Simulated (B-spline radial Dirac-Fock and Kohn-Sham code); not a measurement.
## Form factor and incoherent scattering function of Cf²²⁺

System: californium as Cf²²⁺ in the configuration [Xe] 4f14 5d8.

Input of the calculation (task.json; shells as n, l, electrons):

```json
{"items": [{
  "Z": 98,
  "q": 22,
  "cfg": [[1, 0, 2], [2, 0, 2], [2, 1, 6], [3, 0, 2], [3, 1, 6], [3, 2, 10], [4, 0, 2], [4, 1, 6], [4, 2, 10], [4, 3, 14], [5, 0, 2], [5, 1, 6], [5, 2, 8]],
  "A": 251,
  "rrms": 5.8435,
  "do": ["scatter"],
  "s": [0.0, 0.05, 0.1, 0.15, 0.2, 0.25, 0.3, 0.35, 0.4, 0.45, 0.5, 0.6, 0.7, 0.8, 0.9, 1.0, 1.1, 1.2, 1.4, 1.6, 1.8, 2.0, 2.5, 3.0, 3.5, 4.0, 5.0, 6.0],
  "pz": [0, 0.1, 0.14, 0.21, 0.3, 0.44, 0.64, 0.93, 1.3, 1.9, 2.8, 4.1, 5.9, 8.6, 12.0, 18.0, 26.0, 38.0, 55.0, 80.0, 120.0],
  "hv_scatter": [2000, 5000, 10000, 17479.3, 30000, 50000, 500000, 1000000]
}]}
```

Run with: `python xray_run.py task.json out`

Calculated with a B-spline atomic structure program, using Dirac-Fock orbitals of the configuration average with a finite nucleus. f₀ is the Fourier transform of the spherical electron density, S the Waller-Hartree incoherent function, and s = sin θ/λ.

```
s (Å⁻¹)      f₀       S
      0  76.000   0.000
   0.05  75.781   0.180
    0.1  75.131   0.709
   0.15  74.072   1.550
    0.2  72.640   2.653
   0.25  70.880   3.956
    0.3  68.847   5.397
   0.35  66.600   6.919
    0.4  64.199   8.477
   0.45  61.704  10.039
    0.5  59.168  11.585
    0.6  54.161  14.596
    0.7  49.472  17.497
    0.8  45.259  20.294
    0.9  41.567  22.971
      1  38.360  25.497
    1.1  35.561  27.840
    1.2  33.085  29.986
    1.4  28.820  33.729
    1.6  25.206  36.917
    1.8  22.139  39.757
      2  19.617  42.368
    2.5  15.453  48.168
      3  13.185  52.987
    3.5  11.503  56.755
      4   9.921  59.605
      5   7.257  63.586
      6   5.672  66.329
```

f₀ starts at the number of electrons, 76, and has fallen to half at s ≈ 1.01 Å⁻¹. The sum of ⟨r²⟩ over the electrons is 11.93 bohr².
